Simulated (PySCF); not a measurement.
**Telling isomers of C$_{6}$H$_{8}$O$_{2}$ apart by NMR**

[PySCF: GFN2-xTB geometry; shieldings: GIAO PBE0/pcSseg-1; single conformer; no solvent model; equivalent nuclei averaged; relativity neglected]

Scale: TMS for 1H, 13C (reference shieldings calculated alike). Where no couplings were computed, multiplicities follow the n + 1 count of equivalent neighbours, and m marks all less simple cases (inequivalent or close neighbours, rings, F or P nearby). Shifts are as computed. Against solution values, carbons near 30 ppm lie about +3 ppm off and those near 130 ppm about +5 ppm. Of 1211 compounds with measured shifts, 218 miss one by over three times the rms of a fit or turn the order of signals round; such compounds aren't used in these exercises.

(1) Tabulate the signals of `CO/C=C1C=C/1OC`, `COC(=O)[C@@H]1C=CC1` and their relative energies.

(2) What is the quickest way to tell CO/C=C1C=C/1OC from COC(=O)[C@@H]1C=CC1?

## Answers

(1) 
```tsv
SMILES	carbon types	δC	δH	E rel. (kcal/mol)
CO/C=C1C=C/1OC	2×C 2×CH 2×CH3	158.8, 116.6, 102.8, 84.1, 62.4, 56.9	5.96 (s, 1H), 5.75 (s, 1H), 4.28 (s, 3H), 3.48 (s, 3H)	70.5
COC(=O)[C@@H]1C=CC1	1×C 3×CH 1×CH2 1×CH3	180.3, 150.6, 144.7, 54.0, 49.1, 34.6	6.57 (m, 1H), 6.20 (m, 1H), 3.85 (s, 3H), 3.64 (m, 1H), 3.15 (m, 1H), 2.61 (m, 1H)	0.0
```

Energies are electronic energies at PBE0/pcSseg-1 on these geometries, without zero-point or thermal terms, each for the one conformer computed, which needn't be the lowest.

(2) Both give the same number of carbon signals, but DEPT or the intensities differ. The first has a β carbon of an enol-ether or enamine type C=C (C) at 102.8 ppm, the second an allylic sp3 CH2 at 34.6 ppm. Their most deshielded carbons lie at 158.8 and 180.3 ppm. In the proton spectra the most deshielded non-exchanging signals are 5.96 (s, 1H) and 6.57 (m, 1H).

Cost: of two timed runs behind this (PBE0/pcSseg-1 NMR shielding; inputs of 16 atoms), the shorter took 25 s of wall time and the longer 39 s, on one thread of Arm Neoverse V1 (where recorded). Some hosts were shared with other jobs.
